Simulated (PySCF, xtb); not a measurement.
perfluoro-THF (C₄F₈O), SMILES FC1(F)OC(F)(F)C(F)(F)C1(F)F. Other conformers were not sampled.

Harmonic wavenumbers (cm⁻¹) from GFN2-xTB in xtb at its own minimum, in rising order: 34, 36, 149, 177, 191, 245, 273, 274, 304, 318, 340, 384, 387, 491, 501, 555, 558, 579, 617, 686, 724, 897, 964, 1071, 1084, 1102, 1121, 1124, 1147, 1150, 1184, 1200, 1253.

**Question.** What does ωB97X-D3(BJ)/def2-SVP in PySCF give at its own minimum? (The exact figures need the calculation; the answer reports its results.)

**Answer.** 49, 66, 190, 227, 245, 264, 307, 308, 334, 361, 373, 423, 423, 551, 570, 612, 621, 661, 680, 733, 831, 1002, 1086, 1162, 1250, 1260, 1274, 1285, 1322, 1334, 1399, 1417, 1473. Paired by order, the mean absolute difference is 90 cm⁻¹ and the zero-point energies are 30.2 and 34.4 kcal/mol.
